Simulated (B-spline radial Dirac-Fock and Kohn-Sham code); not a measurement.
The computed values come from a radial atomic solver: configuration-average Dirac-Fock orbitals.

Question: This computed X-ray form factor belongs to an atom or ion in its tabulated ground configuration. Which?

```
sin θ/λ (Å⁻¹)      f₀
         0.08  35.606
         0.18  34.098
         0.22  33.237
         0.33  30.384
         0.41  28.104
          0.5  25.585
         0.93  16.924
         2.14   6.527
         2.63   5.342
```

Answer: In¹³⁺, with 36 electrons in [Ar] 3d10 4s2 4p6. f₀ tends to the number of electrons as s goes to zero, which the first rows give only roughly, and the rate of fall reflects the nuclear charge, 49.

Question: This computed X-ray form factor belongs to an atom or ion in its tabulated ground configuration. Which?

```tsv
sin θ/λ (Å⁻¹)	f₀
0.1	75.378
0.2	73.569
0.3	70.736
0.9	46.332
1	42.886
1.4	32.552
1.6	28.812
1.8	25.616
2.5	17.653
```

Answer: Bh³¹⁺, with 76 electrons in [Xe] 4f14 5d8. f₀ tends to the number of electrons as s goes to zero, which the first rows give only roughly, and the rate of fall reflects the nuclear charge, 107.
